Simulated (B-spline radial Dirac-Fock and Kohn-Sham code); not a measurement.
# X-ray scattering factor of Np⁵⁺

System: Np⁵⁺ in the configuration [Rn] 7s2 (not the ground configuration).

Method: configuration-average Dirac-Fock orbitals. Computed with a radial atomic solver. f₀ is the Fourier transform of the spherical electron density, S the Waller-Hartree incoherent function, and s = sin θ/λ.

| s (Å⁻¹) | f₀ | S |
| --- | --- | --- |
| 0 | 88.000 | 0.000 |
| 0.05 | 87.016 | 1.122 |
| 0.1 | 84.359 | 3.713 |
| 0.15 | 80.707 | 6.592 |
| 0.2 | 76.706 | 9.343 |
| 0.25 | 72.742 | 11.975 |
| 0.3 | 68.959 | 14.504 |
| 0.35 | 65.394 | 16.935 |
| 0.4 | 62.058 | 19.244 |
| 0.45 | 58.955 | 21.385 |
| 0.5 | 56.081 | 23.353 |
| 0.6 | 50.942 | 26.946 |
| 0.7 | 46.463 | 30.330 |
| 0.8 | 42.515 | 33.528 |
| 0.9 | 39.028 | 36.497 |
| 1 | 35.953 | 39.229 |
| 1.1 | 33.230 | 41.712 |
| 1.2 | 30.795 | 43.938 |
| 1.4 | 26.593 | 47.726 |
| 1.6 | 23.104 | 50.938 |
| 1.8 | 20.260 | 53.833 |
| 2 | 18.029 | 56.507 |
| 2.5 | 14.518 | 62.388 |
| 3 | 12.451 | 67.058 |
| 3.5 | 10.682 | 70.527 |
| 4 | 9.020 | 73.110 |
| 5 | 6.517 | 76.778 |
| 6 | 5.215 | 79.329 |

f₀ starts at the number of electrons, 88, and has fallen to half at s ≈ 0.76 Å⁻¹. The sum of ⟨r²⟩ over the electrons is 54.91 bohr².
